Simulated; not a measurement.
All-electron atom: the neodymium ion Nd3+ in [Xe] 4f3. Method: Dirac Kohn-Sham, HCTH/407, spin-unpolarised, spherical densities, finite nucleus; open shells are shared between the two j in proportion to 2j + 1; Fermi nuclear charge, rms radius 4.9123 fm; computed with a radial shooting solver on a logarithmic mesh with Libxc functionals.

Spin-orbit splittings of the eigenvalues, e(l+1/2) - e(l-1/2), with zeta = 2 splitting/(2l+1) and mean radii in bohr:

| shell | occ. | splitting (eV) | zeta (eV) | <r> j=l-1/2 | <r> j=l+1/2 |
|---|---|---|---|---|---|
| 2p | 6 | 520.0 | 346.7 | 0.08421 | 0.09062 |
| 3p | 6 | 104.0 | 69.31 | 0.2555 | 0.2679 |
| 3d | 10 | 22.53 | 9.011 | 0.2391 | 0.2430 |
| 4p | 6 | 22.72 | 15.14 | 0.6215 | 0.6493 |
| 4d | 10 | 4.052 | 1.621 | 0.6955 | 0.7054 |
| 4f | 3 | 0.4753 | 0.1358 | 0.9545 | 0.9638 |
| 5p | 6 | 3.429 | 2.286 | 1.586 | 1.661 |

Time and hardware: the calculation behind this needed 0.22 s of wall time on one thread (processor not recorded).
